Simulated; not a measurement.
The numbers below are computed, except where a source is named.
All-electron atom: Po81+ in [He] 2s1 (the NIST ground configuration).

Code: a radial shooting solver on a logarithmic mesh with Libxc functionals. Model: non-relativistic Kohn-Sham, TPSS, spin-polarised, spherical densities, point nucleus; open shells are filled with parallel spins first (spin-orbit coupling, left out, can overturn this in heavy ions); meta-GGA in the generalised Kohn-Sham scheme; relativity is left out, which matters for an element this heavy.

Energy parts (eV):
| part | energy |
|---|---|
| total | -213682.85 |
| kinetic | 213681.28 |
| electron-nucleus | -429675.64 |
| Hartree | 3958.94 |
| exchange-correlation | -1647.43 |

Orbitals (lengths in bohr, moments of r in powers of bohr):
| orbital | occ. | eigenvalue (eV) | <r^2> |
|---|---|---|---|
| 1s up | 1 | -93638.02 | 0.0004298 |
| 1s down | 1 | -93615.13 | 0.0004298 |
| 2s up | 1 | -22979.76 | 0.006129 |

The highest occupied level is 2s up at -22980 eV. The electron density at the nucleus is 3.97e+05 e/bohr^3. The density falls to 0.001 e/bohr^3 at r = 0.26 bohr. The spin density at the nucleus is 22836 e/bohr^3 (1s 65, 2s 22770). Spin moment in Bohr magnetons: 1. For comparison, the ionisation energy in NIST's Atomic Spectra Database is 26390.4 eV (theoretical). In exact Kohn-Sham theory the highest level is minus the ionisation energy; the functional's error, spin-orbit coupling or QED terms that a run lacks, the filling of open shells and the uncertainty of a tabulated value can all part the two. Virial ratio -V/T = 2.00001. Summed over all electrons, <r^2> = 0.006989 bohr^2, which gives a Langevin (diamagnetic) susceptibility term of -0.00553 x 10^-6 cm^3/mol.

Empty levels of this run are not shown, since the potential may be unsettled where no density lies.

Timing: the calculation behind this took 0.06 s of wall time on one thread (processor not recorded).
